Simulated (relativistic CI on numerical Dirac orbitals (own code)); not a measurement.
**Electric-dipole transitions in At⁸⁺**

Computed by Dirac-Coulomb-Breit CI, separate exchange-only KLI orbitals for each configuration, model QED (radiative potential, 1s self-energy scaled to tabulated hydrogen-like ionisation energies), unscaled Slater integrals (own radial code, finite nucleus).

CI space (outside the closed core [Kr] 4d10 4f14): 5s2.5p6.5d9, 5s2.5p6.5d8.6s, 5s2.5p6.5d8.5f, 5s2.5p5.5d10, 5s2.5p6.5d8.6p, 5s2.5p6.5d8.5g, 5s2.5p6.5d7.6s.6p, 5s2.5p6.5d7.5f.6s, 5s2.5p6.5d8.6d, 5s2.5p6.5d8.7s, 5s.5p6.5d10, 5s2.5p5.5d9.5f, 5s2.5p6.5d8.7p, 5s2.5p6.5d8.6f, 5s2.5p5.5d9.5g, 5s2.5p6.5d8.8p, 5s2.5p5.5d9.6s, 5s2.5p6.5d8.7f, 5s2.5p6.5d7.5g.6p, 5s2.5p6.5d8.8f, 5s.5p6.5d9.5f, 5s2.5p5.5d9.6d, 5s2.5p5.5d9.7s, 5s2.5p5.5d9.8s, 5s2.5p6.5d7.6s2, 5s2.5p6.5d6.5f.6s2, 5s2.5p6.5d6.6s2.6p, 5s2.5p6.5d6.5g.6s2, 5s2.5p6.5d6.6s2.6d. Double excitations out of closed p, d and f shells are left out; levels of such configurations are missing from the list, as are those of other unlisted configurations, and high levels can miss mixing partners.

```tsv
λ vac (nm)	Lower	Upper	A (s⁻¹)	E lower (eV)	E upper (eV)
13.797	5s2.5p6.5d9 2D_5/2 [1]	5s2.5p6.5d8.5f 2P°_3/2 [273]	5.84e+11	0.0000	89.8656
14.187	5s2.5p6.5d9 2D_5/2 [1]	5s2.5p6.5d8.5f 2D°_3/2 [249]	2.85e+11	0.0000	87.3939
14.468	5s2.5p6.5d9 2D_3/2 [2]	5s2.5p6.5d8.5f 2P°_3/2 [273]	3.24e+11	4.1719	89.8656
14.605	5s2.5p6.5d9 2D_5/2 [1]	5s2.5p6.5d7.6s.6p 6G°_7/2 [218]	1.25e+11	0.0000	84.8903
14.628	5s2.5p6.5d9 2D_3/2 [2]	5s2.5p6.5d8.5f 2F°_5/2 [261]	9.28e+11	4.1719	88.9287
14.630	5s2.5p6.5d9 2D_5/2 [1]	5s2.5p6.5d8.5f 2F°_7/2 [217]	8.29e+11	0.0000	84.7481
14.722	5s2.5p6.5d9 2D_5/2 [1]	5s2.5p6.5d8.5f 2D°_5/2 [210]	9.31e+11	0.0000	84.2157
14.898	5s2.5p6.5d9 2D_3/2 [2]	5s2.5p6.5d8.5f 2D°_3/2 [249]	5.80e+11	4.1719	87.3939
15.949	5s2.5p6.5d9 2D_3/2 [2]	5s2.5p6.5d8.5f 2P°_1/2 [183]	4.73e+11	4.1719	81.9107
21.391	5s2.5p6.5d8.6s 4F_9/2 [3]	5s2.5p6.5d7.6s.6p 4D°_7/2 [284]	2.79e+10	33.1370	91.0970
21.719	5s2.5p6.5d9 2D_5/2 [1]	5s2.5p6.5d8.6p 2P°_3/2 [39]	3.37e+10	0.0000	57.0860
21.723	5s2.5p6.5d9 2D_3/2 [2]	5s2.5p6.5d8.6p 2F°_5/2 [53]	2.85e+10	4.1719	61.2479
21.944	5s2.5p6.5d8.6s 4F_9/2 [3]	5s2.5p6.5d7.6s.6p 4F°_9/2 [271]	2.72e+10	33.1370	89.6379
21.995	5s2.5p6.5d9 2D_5/2 [1]	5s2.5p6.5d8.6p 2D°_5/2 [36]	2.23e+10	0.0000	56.3705
22.216	5s2.5p6.5d8.6s 4F_9/2 [3]	5s2.5p6.5d7.6s.6p 4G°_11/2 [262]	2.12e+10	33.1370	88.9458
22.268	5s2.5p6.5d9 2D_5/2 [1]	5s2.5p6.5d8.6p 2D°_5/2 [35]	2.40e+10	0.0000	55.6779
22.327	5s2.5p6.5d9 2D_5/2 [1]	5s2.5p6.5d8.6p 2F°_7/2 [34]	3.19e+10	0.0000	55.5300
42.516	5s2.5p6.5d8.6p 2F°_5/2 [22]	5s2.5p6.5d8.6d 2G_7/2 [159]	1.96e+10	49.5644	78.7261
42.819	5s2.5p6.5d8.6p 4G°_7/2 [24]	5s2.5p6.5d8.6d 4H_9/2 [174]	1.82e+10	51.9286	80.8843
42.888	5s2.5p6.5d8.6p 2G°_9/2 [20]	5s2.5p6.5d8.6d 4G_9/2 [144]	1.37e+10	48.2853	77.1943
43.020	5s2.5p6.5d8.6p 2G°_9/2 [20]	5s2.5p6.5d7.6s2 2H_11/2 [143]	1.71e+10	48.2853	77.1053
43.092	5s2.5p6.5d8.6p 4D°_7/2 [19]	5s2.5p6.5d8.6d 4D_7/2 [137]	1.31e+10	47.7832	76.5551
43.117	5s2.5p6.5d8.6p 4G°_5/2 [28]	5s2.5p6.5d8.6d 2F_7/2 [190]	1.75e+10	53.6136	82.3691
43.129	5s2.5p6.5d8.6p 4D°_7/2 [19]	5s2.5p6.5d8.6d 4D_5/2 [135]	2.23e+10	47.7832	76.5307
43.475	5s2.5p6.5d8.6p 2H°_9/2 [31]	5s2.5p6.5d8.6d 2I_11/2 [196]	2.35e+10	54.5501	83.0688
53.716	5s2.5p6.5d8.6p 4G°_11/2 [30]	5s2.5p6.5d8.6d 4H_13/2 [148]	1.86e+10	54.5254	77.6068
53.799	5s2.5p6.5d8.6p 2H°_11/2 [51]	5s2.5p6.5d8.6d 2I_13/2 [208]	1.85e+10	60.9754	84.0214
53.836	5s2.5p6.5d8.6p 2F°_7/2 [61]	5s2.5p6.5d8.6d 2G_9/2 [244]	1.80e+10	64.1844	87.2144
53.871	5s2.5p6.5d8.6p 4D°_7/2 [49]	5s2.5p6.5d8.6d 4F_9/2 [201]	1.77e+10	60.3321	83.3470
53.885	5s2.5p6.5d8.6p 4G°_9/2 [42]	5s2.5p6.5d8.6d 4H_11/2 [181]	1.85e+10	58.6200	81.6290
54.222	5s2.5p6.5d8.6p 2F°_7/2 [37]	5s2.5p6.5d8.6d 2G_9/2 [166]	1.52e+10	56.9069	79.7730
54.259	5s2.5p6.5d8.6p 4F°_7/2 [44]	5s2.5p6.5d8.6d 4G_9/2 [184]	1.28e+10	59.0670	81.9173
54.606	5s2.5p6.5d8.6p 4F°_9/2 [33]	5s2.5p6.5d8.6d 4G_11/2 [153]	1.20e+10	55.2574	77.9626
55.533	5s2.5p6.5d8.6s 2G_9/2 [13]	5s2.5p6.5d8.6p 2G°_9/2 [58]	5.51e+09	40.3286	62.6550
56.050	5s2.5p6.5d8.6s 4F_9/2 [3]	5s2.5p6.5d8.6p 4F°_9/2 [33]	4.48e+09	33.1370	55.2574
56.852	5s2.5p6.5d8.6s 2D_5/2 [5]	5s2.5p6.5d8.6p 2F°_7/2 [37]	5.82e+09	35.0986	56.9069
57.024	5s2.5p6.5d8.6s 2G_7/2 [14]	5s2.5p6.5d8.6p 2G°_7/2 [56]	5.97e+09	40.4948	62.2372
57.968	5s2.5p6.5d8.6s 4F_9/2 [3]	5s2.5p6.5d8.6p 4G°_11/2 [30]	7.36e+09	33.1370	54.5254
58.062	5s2.5p6.5d8.6s 4F_7/2 [4]	5s2.5p6.5d8.6p 2D°_5/2 [35]	5.67e+09	34.3241	55.6779
58.432	5s2.5p6.5d8.6s 2F_5/2 [17]	5s2.5p6.5d8.6p 2F°_7/2 [61]	6.70e+09	42.9659	64.1844
58.467	5s2.5p6.5d8.6s 4F_7/2 [4]	5s2.5p6.5d8.6p 2F°_7/2 [34]	3.00e+09	34.3241	55.5300
58.612	5s2.5p6.5d8.6s 2F_5/2 [11]	5s2.5p6.5d8.6p 4D°_7/2 [49]	5.89e+09	39.1786	60.3321
58.961	5s2.5p6.5d8.6s 4F_7/2 [8]	5s2.5p6.5d8.6p 4G°_9/2 [42]	6.56e+09	37.5920	58.6200
59.228	5s2.5p6.5d8.6s 4F_7/2 [4]	5s2.5p6.5d8.6p 4F°_9/2 [33]	2.36e+09	34.3241	55.2574
60.050	5s2.5p6.5d8.6s 2G_9/2 [13]	5s2.5p6.5d8.6p 2H°_11/2 [51]	6.65e+09	40.3286	60.9754
```

Terms are leading LS components. Brackets give the number of a level in order of energy, since labels repeat. The list gives strong lines, with weight on those to low levels, without lines whose two gauges differ by over a factor of 2.5, among the lowest 400 of 4240 levels, so that lines to higher ones, which can be the strongest, are missing. Levels whose partners in the same complex of configurations lie outside the list can be far off, and so can their lines. Rates are taken at the computed energies, electric ones in the length gauge.

At this charge configurations can still be misplaced by up to about 7 % of their energy. Levels and lines within the n = 5 or 6 shells can be off by up to 10 % or somewhat more, and those that change n by about 2 %, since core polarisation is missing. Levels that differ in their count of f electrons can be misplaced by several ten thousand cm⁻¹, since the correlation energy of f electrons is missing or only estimated; rates across such gaps can be off by orders of magnitude.

LS names give the leading component of a level, which can be under half, so a name can repeat, a term be missing and a line seem to break the LS rules.

Timing: the run behind this took 6.6 s on one thread of Intel Xeon Platinum 8375C (Ice Lake). The host was shared with other jobs, which can slow a run.
